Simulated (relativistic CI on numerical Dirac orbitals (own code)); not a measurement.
## Inner-shell lines of No⁷⁴⁺

These numbers are calculated, not measured: Dirac-Coulomb-Breit CI, KLI orbitals optimised for each configuration, model QED, valence Slater integrals scaled by 0.9 (own radial code, finite nucleus).

CI space (outside the closed core 1s2 2s2 3s2 3p6 3d10): 2p6, 2p5 4s, 2p5 4d. Levels of other configurations are missing.

The table holds the strongest lines. The upper levels have an inner-shell vacancy. Auger decay, open to those above the ionisation limit, is not computed, and radiative decays to configurations outside the model are missing too. Absolute energies can be off by a few tenths of a per cent, and at this charge the scaling can make term splittings too narrow, so close lines can change order. LS names give the leading component, which can be well under half, for lower levels too. Brackets number the levels in order of energy.

```json
{"E (eV)": "20733.2", "Upper": "2p5 4s 1P°_1 [3]", "Lower": "2p6 1S_0 [1]", "A (s⁻¹)": "2.18e+14", "gA (s⁻¹)": "6.54e+14"}
{"E (eV)": "21726.5", "Upper": "2p5 4d 3P°_1 [6]", "Lower": "2p6 1S_0 [1]", "A (s⁻¹)": "1.90e+14", "gA (s⁻¹)": "5.71e+14"}
{"E (eV)": "21855.0", "Upper": "2p5 4d 1P°_1 [11]", "Lower": "2p6 1S_0 [1]", "A (s⁻¹)": "2.70e+15", "gA (s⁻¹)": "8.10e+15"}
{"E (eV)": "27180.5", "Upper": "2p5 4s 3P°_1 [13]", "Lower": "2p6 1S_0 [1]", "A (s⁻¹)": "6.18e+13", "gA (s⁻¹)": "1.85e+14"}
{"E (eV)": "28183.9", "Upper": "2p5 4d 3D°_1 [15]", "Lower": "2p6 1S_0 [1]", "A (s⁻¹)": "2.04e+15", "gA (s⁻¹)": "6.11e+15"}
```

Timing: the run behind this took 0.31 s of wall time on one thread (processor not recorded).
